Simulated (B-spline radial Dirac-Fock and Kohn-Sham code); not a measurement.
Model: Dirac-Fock ΔSCF + Breit + QED. Program: a B-spline atomic structure program. Free atoms and ions in their tabulated ground configurations, energies from the vacuum level.

Task: Order these levels by binding energy, lowest first.
A. Am⁴⁺ 1s
B. Bh⁵⁺ 1s
C. Hs⁷⁺ 1s
D. Db²⁺ 1s
E. No⁺ 1s
F. Ds 1s

Result: A (125021.2 eV), E (149211.4 eV), D (160749.6 eV), B (168902.0 eV), C (173130.9 eV), F (181686.5 eV).

Values without a named source are computed, but for edge energies of neutral atoms, which are taken from tables.
